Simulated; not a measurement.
The first iterations of a band of C2H7ClSn (11 atoms, charge 0, multiplicity 1).

All numbers below come from RKS PBE0-D4/def2-SVP.

```yaml
movable_images: 5
climbing_image: yes
spring: 5.0 eV/Å²
optimiser: quadratic models (default)
start_path: through a guess of the saddle point
force_threshold: 0.05 eV/Å
iteration_limit: 60
end_points: relaxed
```

Image 0:

```xyz
11
Properties=species:S:1:pos:R:3
Sn 0.114 0.027 0.403
H -0.460 -0.271 1.994
C 2.249 0.087 0.284
H 2.670 -0.859 0.652
H 2.551 0.230 -0.763
H 2.641 0.916 0.890
C -0.839 1.705 -0.524
H -1.909 1.494 -0.658
H -0.724 2.602 0.103
H -0.383 1.889 -1.506
Cl -0.543 -1.861 -0.871
```

Image 6:

```xyz
11
Properties=species:S:1:pos:R:3
Sn -1.120 -0.233 0.698
H 1.548 0.241 1.615
C 2.180 0.222 0.712
H 1.781 -0.488 -0.027
H 2.230 1.227 0.274
H 3.185 -0.105 1.012
C -0.947 1.510 -0.626
H -1.915 1.649 -1.138
H -0.718 2.430 -0.065
H -0.180 1.334 -1.394
Cl -0.679 -1.829 -1.058
```

| iteration | highest image above the first end (eV) | largest band force component (eV/Å) |
| --- | --- | --- |
| 1 | 4.928 | 4.983 |
| 2 | 3.663 | 2.361 |
| 3 | 3.044 | 2.008 |
| 4 | 2.585 | 1.090 |
| 5 | 2.439 | 0.715 |
| 6 | 2.480 | 1.260 |
| 7 | 2.532 | 0.372 |

Does the band converge within its limit, and where does its top end?

The run converged. It ended after 23 iterations with the highest image 2.448 eV above the first end. Neighbouring images differ by up to 2.4 eV, so the band resolves the path poorly. A vibrational analysis at the climbing image gives one clearly imaginary mode, 1125i cm⁻¹: a first-order saddle point. The orbitals stay closed-shell, which can raise the energy where a bond breaks towards radicals; this wasn't checked here.

The run took 4 min on 2 threads of Intel(R) Xeon(R) 6975P-C (Granite Rapids) (shared host), peak memory 0.28 GiB.
